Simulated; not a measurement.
Results of a calculation; reference values are marked as such.
All-electron atom: Cf III in [Rn] 5f6.5 6d1.5 7p2 (fractional occupations, a model configuration). Level of theory: scalar-relativistic Kohn-Sham, r2SCAN, spin-unpolarised, spherical densities, finite nucleus; meta-GGA in the generalised Kohn-Sham scheme; Fermi nuclear charge, rms radius 5.84 fm (estimated from 0.836 A^(1/3) + 0.57 fm) (a radial shooting solver on a logarithmic mesh with Libxc functionals).

Normalised radial functions P(r) = r R(r), r in bohr:

```
   r/bohr * 5p, o 5d (the largest magnitude, 1.41, reaches the edge; | marks zero, & curves that meet)
0.0009743                             &
 0.001331                             &
 0.001833                             &
 0.002524                             o*
 0.003476                             o*
 0.004749                             o *
  0.00654                             o *
 0.009007                             o   *
   0.0124                             o    *
  0.01708                             |o     *
  0.02334                             | o     *
  0.03214                             |   o   *
  0.04426                             |   *  o
  0.06095                          *  |        o
  0.08326                   *         |         o
   0.1147                  *          |     o
   0.1579                          o  *
   0.2175                o            |              *
   0.2995                 o           |            *
   0.4091                     *       |   o
   0.5634  *                          |                    o
   0.7759     *                       |                        o
    1.068                   *         |              o
     1.46                           * |    o
     2.01                             *o
    2.768                             &
    3.812                             &
     5.25                             &
    7.172                             &
    9.877                             &
```

5p: eigenvalue -308.83 eV, 3 radial nodes at r = 0.0548, 0.157, 0.367 bohr, <r> = 0.665 bohr, 90 % of the charge inside 0.944 bohr. 5d: eigenvalue -169.75 eV, 2 radial nodes at r = 0.143, 0.385 bohr, <r> = 0.766 bohr, 90 % of the charge inside 1.11 bohr.

Cost: the calculation behind this took 0.16 s of wall time on one thread (processor not recorded).
